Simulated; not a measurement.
All-electron atom: Sg IV in [Rn] 5f14 6d2.75 7d0.25 (fractional occupations, a model configuration). Method: Dirac Kohn-Sham, XLYP, spin-unpolarised, spherical densities, point nucleus; open shells fill j = l - 1/2 first; computed with a radial shooting solver on a logarithmic mesh with Libxc functionals.

X-ray form factor f0, the Fourier transform of the density (f0(0) = 103):

| sin(theta)/lambda (1/angstrom) | f0 (electrons) |
|---|---|
| 0.05 | 102.001 |
| 0.1 | 99.319 |
| 0.15 | 95.505 |
| 0.2 | 91.005 |
| 0.25 | 86.197 |
| 0.3 | 81.384 |
| 0.4 | 72.444 |
| 0.5 | 64.823 |
| 0.6 | 58.493 |
| 0.8 | 48.834 |
| 1 | 41.903 |
| 1.25 | 35.523 |
| 1.5 | 30.531 |
| 2 | 22.705 |

The calculation behind this needed 0.35 s (wall time) on one thread (processor not recorded).
